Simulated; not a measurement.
Numerical settings for neutral darmstadtium, [Rn] 5f14 6d9 7s1. Calculated with a radial shooting solver on a logarithmic mesh with Libxc functionals: scalar-relativistic Kohn-Sham, PBE, spin-polarised, spherical densities, point nucleus; open shells are filled with parallel spins first (spin-orbit coupling, left out, can overturn this in heavy ions). The defaults (mesh step 0.008 in ln r, mesh end at 40 bohr or more with all orbitals vanishing there, Anderson mixing 0.5 over 9 steps, residual threshold near 1e-9 with the energy settled to 1e-9 hartree or 1e-11 of itself, here a cap of 81 iterations) give E = -44801.688 hartree and 6d at -5.161 eV in 15 iterations. Run on one thread of a shared host, so times are rough (Arm Neoverse N1): 0.55 s of CPU time, 0.55 s wall, 15 iterations on 2728 mesh points. Changes against that run (0 stands for a change within the tolerance of the run):

setting                     iterations  converged  E (mhartree)  e(6d) (meV)  CPU (s)
mesh step in ln r 0.05              15        yes         +1.07      -0.0155     0.12
mesh step in ln r 0.005             15        yes             0            0     0.85
mesh step in ln r 0.2                4         no      diverged            -     0.02
mesh end (bohr) 400                 15        yes             0            0     0.55
mesh end (bohr) 8                   15        yes         +1.25          +73     0.51
residual threshold 0.1              10        yes      -0.00361         -1.7     0.43
residual threshold 1e-16            81         no             0            0      1.3
mixing 0.05                         28        yes             0            0     0.95
linear mixing, mixing 0.2           81         no             0            0      2.2
linear mixing, mixing 0.05          81         no         -94.7        -71.3      2.8
mixing history 20                   19        yes             0            0     0.64
iteration cap 5                      5         no         +2.85         -116     0.23

Settings that end as converged yet miss the energy by more than 1 mhartree: mesh step in ln r 0.05 (+0.00107 hartree); mesh end (bohr) 8 (+0.00125 hartree). A mesh that ends early acts as a hard wall.
